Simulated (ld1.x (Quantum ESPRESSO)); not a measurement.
**Transferability test, TM potential for silver (Ag)**

silver, norm-conserving Troullier–Martins (Kleinman–Bylander form), made with ld1.x (Quantum ESPRESSO) 7.5 (LDA (PZ), fully relativistic). Core [Kr], reference 4d10 5s1 5p0. Waves: 5p (bound, empty): rc 2.65 bohr; 4d (bound): rc 1.15 bohr; 5s (bound): rc 2.10 bohr. Local part: the s channel. Core correction: a·sin(br)/r model core inside 0.70 bohr.

Open shells are filled in proportion to 2j + 1 (rel_dist='average').

Energies are relative to the spin-unpolarised reference configuration 4d10 5s1 5p0; without spin polarisation the order of configurations can differ from experiment. Not all tests gave a result: 1 of 7 tests not solved or not reliable. Left out of the table: 4d7 5s0 5p0 (solver errors, printed error -1.9 eV).

```csv
valence configuration,charge,ΔE all-electron (eV),error AE − PS (meV)
4d10 5s0 5p0,+1,8.104,-12
4d9 5s0 5p0,+2,30.489,-127
4d8 5s0 5p0,+3,66.920,-691
4d9 5s2 5p0,0,3.962,-145
4d9 5s1 5p0,+1,13.381,-118
4d10 5s0.5 5p0,+0.5,3.187,-2.2
```

Levels in the configuration 4d9 5s0 5p0:

```
   level  all-electron (eV)  pseudo (eV)
4d j=3/2            -29.518      -29.822
4d j=5/2            -28.895      -29.195
```

Timing: the calculation behind this needed 1.7 s of wall time on one thread (processor not recorded).
